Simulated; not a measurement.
Correlation energies from several functionals, in hartree. Species: Te50+ [He]; Te+ [Kr] 4d10 5s2 5p3; Fr [Rn] 7s1. Method: non-relativistic Kohn-Sham, exchange-only B88, spin-polarised, spherical densities, point nucleus; computed with a radial shooting solver on a logarithmic mesh with Libxc functionals. Every spin shell is full or empty, so the densities are truly spherical. Functionals are evaluated on that one density, not self-consistently.

functional      Te50+      Te+       Fr
PW92         -0.29944  -4.8945  -9.0757
VWN5         -0.30007  -4.9163  -9.1116
PZ           -0.30104  -4.8913  -9.0863
Wigner       -0.11215  -2.6600  -4.6652
PBE         -0.048201  -2.7325  -5.3659
LYP         -0.050149  -2.5805  -4.7023
PW91        -0.076383  -2.9538  -5.7534
OP (B88)    -0.083401  -2.5012  -4.6116
SCAN        -0.045782  -2.7296  -5.3963

Cost: 3 timed runs behind this needed 0.15 to 0.58 s of wall time each, on one thread (processor not recorded).
